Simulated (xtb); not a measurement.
xtb input (GFN2-xTB):

```bash
xtb mol.xyz --gfn 2 --sp --chrg 1 --uhf 1
```
mol.xyz:
```
6

Sb    -0.00000000    -0.00000000     0.00000000
H     -0.01070777     0.00403362     1.77431359
H      0.01070777    -0.00403362    -1.77431359
H      1.71491811    -0.02915935     0.01041561
H     -0.83218633     1.49976588    -0.00843162
H     -0.88273178    -1.47060652    -0.00198399
```

End of the output:

```
         :::::::::::::::::::::::::::::::::::::::::::::::::::::
         ::                     SUMMARY                     ::
         :::::::::::::::::::::::::::::::::::::::::::::::::::::
         :: total energy              -4.159681585055 Eh    ::
         :: gradient norm              0.019158698004 Eh/a0 ::
         :: HOMO-LUMO gap              5.438635762650 eV    ::
         ::.................................................::
         :: SCC energy                -4.170873280687 Eh    ::
         :: -> isotropic ES            0.126074921275 Eh    ::
         :: -> anisotropic ES         -0.007632759439 Eh    ::
         :: -> anisotropic XC          0.001597651653 Eh    ::
         :: -> dispersion             -0.001195798001 Eh    ::
         :: repulsion energy           0.011191695631 Eh    ::
         :: add. restraining           0.000000000000 Eh    ::
         :: total charge               1.000000000000 e     ::
         :::::::::::::::::::::::::::::::::::::::::::::::::::::

           -------------------------------------------------
          |                Property Printout                |
           -------------------------------------------------

    * Orbital Energies and Occupations

         #    Occupation            Energy/Eh            Energy/eV
      -------------------------------------------------------------
         1        2.0000           -1.0670781             -29.0367
         2        2.0000           -0.6814710             -18.5438
         3        2.0000           -0.6740467             -18.3417
         4        2.0000           -0.6740467             -18.3417
         5        1.0000           -0.6124007             -16.6643 (HOMO)
         6                         -0.4125346             -11.2256 (LUMO)
         7                         -0.4125345             -11.2256
         8                         -0.2911620              -7.9229
         9                         -0.2911620              -7.9229
        10                         -0.2661117              -7.2413
        11                         -0.1901772              -5.1750
        12                          0.2737713               7.4497
        13                          0.2737713               7.4497
        14                          0.7279322              19.8080
      -------------------------------------------------------------
                  HL-Gap            0.1998662 Eh            5.4386 eV
             Fermi-level           -0.5776899 Eh          -15.7197 eV

     #   Z          covCN         q      C6AA      α(0)
Note: The following floating-point exceptions are signalling: IEEE_DENORMAL
normal termination of xtb
     1  51 Sb       4.634     0.310   362.060    36.223
     2   1 H        0.914     0.162     1.315     1.794
     3   1 H        0.914     0.162     1.315     1.794
     4   1 H        0.936     0.122     1.595     1.975
     5   1 H        0.936     0.122     1.595     1.975
     6   1 H        0.936     0.122     1.595     1.975

 Mol. C6AA /au·bohr⁶  :        627.180725
 Mol. C8AA /au·bohr⁸  :      47517.403512
 Mol. α(0) /au        :         45.735172

Wiberg/Mayer (AO) data.
largest (>0.10) Wiberg bond orders for each atom

 ---------------------------------------------------------------------------
     #   Z sym  total        # sym  WBO       # sym  WBO       # sym  WBO
 ---------------------------------------------------------------------------
     1  51 Sb   3.408 --     5 H    0.713     4 H    0.713     6 H    0.713
                             3 H    0.635     2 H    0.635
     2   1 H    0.908 --     1 Sb   0.635     3 H    0.157
     3   1 H    0.908 --     1 Sb   0.635     2 H    0.157
     4   1 H    0.978 --     1 Sb   0.713
     5   1 H    0.978 --     1 Sb   0.713
     6   1 H    0.978 --     1 Sb   0.713
 ---------------------------------------------------------------------------

Topologies differ in total number of bonds
Writing topology from bond orders to xtbtopo.mol

molecular dipole:
                 x           y           z       tot (Debye)
 q only:        0.000      -0.000       0.000
   full:        0.000      -0.000       0.000       0.000
molecular quadrupole (traceless):
                xx          xy          yy          xz          yz          zz
 q only:       -0.859      -0.000      -0.859      -0.016       0.006       1.717
  q+dip:       -0.903      -0.000      -0.903      -0.016       0.006       1.805
   full:       -0.187      -0.000      -0.187      -0.003       0.001       0.373

           -------------------------------------------------
          | TOTAL ENERGY               -4.159681585055 Eh   |
          | GRADIENT NORM               0.019158698004 Eh/α |
          | HOMO-LUMO GAP               5.438635762650 eV   |
           -------------------------------------------------

------------------------------------------------------------------------
------------------------------------------------------------------------
 total:
 SCF:
```
